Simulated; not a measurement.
Final energies of VH3 in kcal/mol relative to the state "triplet", each level at its own relaxed geometry (unnamed code in def2-TZVP; open shells unrestricted; singlets unrestricted at PBE, unrestricted at r2SCAN). These are local relaxations, not a global search.

A dagger marks a broken-symmetry M_S = 0 solution, which mixes the singlet with higher spin states; where it is the zero, the whole column rests on it.

The multiplicity alone is fixed; the levels may sit in different spatial states of the open shells.

The structure taken as zero, at r2SCAN/def2-TZVP:

```xyz
4

V     -0.0003     0.0004     0.0101
H      1.6729    -0.0135    -0.0042
H     -0.8260     1.4561    -0.0190
H     -0.8467    -1.4431     0.0131
```
Charge 0, spin multiplicity 3.

| state | ends at r2SCAN as | PBE | r2SCAN |
|---|---|---|---|
| singlet | bonds of the start, trigonal planar (D3h) | 11.7† | 15.5† |
| triplet | bonds of the start, trigonal planar (D3h) | 0.0 | 0.0 |

singlet at r2SCAN: With <S²> = 1.03, this M_S = 0 solution mixes singlet and triplet and is not a pure singlet.

triplet at PBE: The planar structure has one small imaginary frequency (49i cm⁻¹, the out-of-plane umbrella motion), so it is not a confirmed minimum at this level; at r2SCAN it has none.
